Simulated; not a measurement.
Basis sets compared for Al(CNMe)H3 (C₂H₆AlN). The state is a singlet with charge 0. Geometry PBE-D4/def2-SVP. The program on 2 threads of Arm Neoverse V1 on a shared host; times are rough, and most runs start from earlier orbitals.

```xyz
10

Al   -1.070   -2.155    0.392
C    -0.161   -0.310    0.055
C     0.980    1.973   -0.359
N     0.357    0.728   -0.133
H     0.222    2.781   -0.356
H     1.496    1.965   -1.340
H     1.724    2.172    0.439
H     0.242   -3.098    0.349
H    -2.061   -2.197   -0.885
H    -1.729   -1.860    1.838
```

Another isomer (singlet) lies 0.91 eV lower at PBE0-D4/def2-TZVP; other spin states weren't run for this one.

Binding counts from free atoms (Al doublet, C triplet, N quartet, H doublet) in the same basis, without a counterpoise term.

```json
{"level": "HF/STO-3G", "functions": "30", "energy (Eh)": "-370.9773", "HOMO (eV)": "-7.57", "LUMO (eV)": "7.24", "binding per atom (eV)": "3.28", "wall time": "0.1 s"}
{"level": "PBE-D4/def2-SVP", "functions": "90", "energy (Eh)": "-376.4596", "HOMO (eV)": "-6.06", "LUMO (eV)": "-2.05", "binding per atom (eV)": "3.69", "wall time": "1 s"}
{"level": "PBE0-D4/def2-SVP", "functions": "90", "energy (Eh)": "-376.4952", "HOMO (eV)": "-7.29", "LUMO (eV)": "-1.08", "binding per atom (eV)": "3.62", "wall time": "1.1 s"}
```

Problem. Estimate the rows for HF/def2-TZVP, PBE-D4/def2-TZVP (with forces), PBE0-D4/def2-TZVP.

Solution. 
```csv
level,functions,energy (Eh),HOMO (eV),LUMO (eV),binding per atom (eV),wall time
HF/def2-TZVP,166,-375.6107,-10.43,2.64,2.58,1 s
PBE-D4/def2-TZVP (with forces),166,-376.6932,-6.13,-2.13,3.66,2.3 s
PBE0-D4/def2-TZVP,166,-376.7255,-7.34,-1.14,3.58,2.4 s
```
